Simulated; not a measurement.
Input (PBE/def2-TZVP):

Input:
```yaml
crystal:
  periodic: [false, false, false]
  atoms:
    - {symbol: Ga, position_ang: [-0.00000000, -0.00000000, -0.80876693]}
    - {symbol: P, position_ang: [0.00000000, 0.00000000, 1.67145166]}
basis:
  gaussian:
    orbitals: def2-TZVP
hamiltonian:
  xc: {name: PBE}
magnetization: {spin_polarized: true, initial_magnetization: 2}
relax: {f_tol: 0.003, max_steps: 100}
```

Output:

```
Functional definition: PBE
integrals: 0.02 GiB planned
638 factors; their error is unknown
mean field: 0.22 GiB planned
mean field evaluation 1: about -61649.5929 eV, gradient 2.5e1 eV
mean field evaluation 2: about -61602.9600 eV, gradient 7.2e1 eV
mean field evaluation 4: about -61650.9440 eV, gradient 1.3e1 eV
mean field evaluation 8: about -61652.9232 eV, gradient 1.5e-1 eV
mean field evaluation 16: about -61652.9110 eV, gradient 2.2e-5 eV
mean field evaluation 32: about -61652.3833 eV, gradient 5.6e0 eV
mean field -61652.91103794 eV, -2265.7026908003 hartree, gradient 9.9e-6 eV, S^2 2.006511; 5 other end points of the search recorded, 0 dependent functions left out
the calculation of the forces begins
reference -61652.91106554 eV, -2265.7026918144 hartree; 24, 22 occupied and 61, 63 virtual orbitals, 638 factors
relax step   1: F+E_penalty+E_count = -61652.91103794 eV  Δ(F+E_penalty+E_count) = +0.000e0 eV  max|allowed force component| = 2.635e-3 eV/Å  Δτ_max = 0.0000 Å  (168 SCF iters, accepted)
Total energy: -61652.91106554 eV, -2265.7026918144 hartree
Atom 0 at    -0.000000    -0.000000    -0.808767 Å, force    -0.000000    -0.000000     0.002635 eV/Å
Atom 1 at     0.000000     0.000000     1.671452 Å, force    -0.000000     0.000000    -0.002635 eV/Å
Dipole moment:     0.000000    -0.000000    -0.282596 e Å
```
